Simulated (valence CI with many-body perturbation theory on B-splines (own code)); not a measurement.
**Es60+: magnetic and hyperfine properties of the levels**

Method: valence CI with perturbative core correlation (CI+MBPT): three valence electrons over a frozen Dirac-Fock core [Kr], a basis of 7 s, 7 p, 8 d, 6 f, 4 g, 1 h functions for each j, with the one-electron correlation potential Σ1, the two-electron term Σ2, the three-electron term Σ3, Breit, model QED; selected CI, second order for the rest, scaled by the run's own slope (own B-spline code, finite nucleus).

No measured spectrum was set against this ion. As an estimate, large intervals hold to a few tenths of a per cent, small ones and those within an open d or f shell to about a per cent. Excitations out of the core, of the other parity, are not computed and may begin above about 206 eV (a cautious bound); beyond it only levels of the ground parity were kept, without lifetimes.

A/g_I is the dipole constant over the nuclear g factor μ/I (μ in nuclear magnetons, uniformly magnetised nucleus), B/Q the quadrupole constant per barn. Both hold the static response of the core; the bare values leave it out. Large factors of s and p1/2 electrons are usually good to 5 to 10 %; those of open d and f shells near neutrality can be off by tens of per cent, and small factors of p3/2, d and f electrons come from cancelling terms and can be off by a factor of two or in sign, in half-filled shells by more. B is blank for J = 1/2, where it vanishes, and for nearly pure S terms. Energies count from the lowest level.

Levels are named by their leading jj configuration (3d3/2^4 stands for four electrons in 3d with j = 3/2), which in mixed levels can hold well under half, so a name can repeat and another be missing. Letters in brackets count levels of one name in rising energy.

| Level | E (eV) | g | A/g_I (MHz) | A/g_I bare | B/Q (MHz/b) | B/Q bare |
| --- | --- | --- | --- | --- | --- | --- |
| (4d3/2^3) J=3/2 | 0.00 | 0.756 | 94100 | 92100 | -70000 | -68100 |
| (4d3/2^2 4d5/2) J=5/2 [a] | 80.72 | 1.060 | 51600 | 51700 | -38200 | -37300 |
| (4d3/2^2 4d5/2) J=3/2 | 83.89 | 1.151 | 40600 | 41400 | -8530 | -8220 |
| (4d3/2^2 4d5/2) J=9/2 | 86.87 | 1.022 | 59300 | 59300 | 72500 | 69700 |
| (4d3/2^2 4d5/2) J=7/2 | 87.17 | 1.029 | 57500 | 57500 | 30500 | 29300 |
| (4d3/2^2 4d5/2) J=1/2 | 87.24 | 1.771 | -48800 | -43600 |  |  |
| (4d3/2^2 4d5/2) J=5/2 [b] | 101.50 | 1.199 | 34200 | 35400 | 117000 | 113000 |
| (4d3/2 4d5/2^2) J=7/2 [a] | 166.55 | 1.139 | 39200 | 39900 | -15200 | -14900 |
| (4d3/2 4d5/2^2) J=9/2 | 169.81 | 1.128 | 43000 | 43700 | 14700 | 13800 |
| (4d3/2 4d5/2^2) J=3/2 [a] | 172.23 | 1.092 | 49800 | 50300 | -62400 | -60300 |
| (4d3/2 4d5/2^2) J=1/2 | 174.09 | 1.548 | -25900 | -22400 |  |  |
| (4d3/2 4d5/2^2) J=5/2 [a] | 174.17 | 1.335 | 8730 | 10800 | 68200 | 65900 |
| (4d3/2 4d5/2^2) J=11/2 | 175.35 | 1.082 | 49300 | 49700 | 133000 | 129000 |
| (4d3/2 4d5/2^2) J=7/2 [b] | 180.20 | 1.074 | 51700 | 52000 | 27900 | 27200 |
| (4d3/2 4d5/2^2) J=5/2 [b] | 180.46 | 1.069 | 53700 | 54000 | -24200 | -23400 |
| (4d3/2 4d5/2^2) J=3/2 [b] | 192.43 | 0.847 | 86700 | 85500 | 90200 | 87300 |
| (4d5/2^3) J=9/2 | 255.67 | 1.176 | 33400 | 34400 | 4360 | 4230 |
| (4d5/2^3) J=3/2 | 263.21 | 1.172 | 33800 | 34700 | 1510 | 1430 |
| (4d5/2^3) J=5/2 | 269.04 | 1.177 | 33500 | 34500 | 4020 | 3890 |

Timing: the run behind this took 38 s (wall time) on one thread of Intel Xeon at 2.3 GHz. The host was shared with other jobs, which can slow a run.
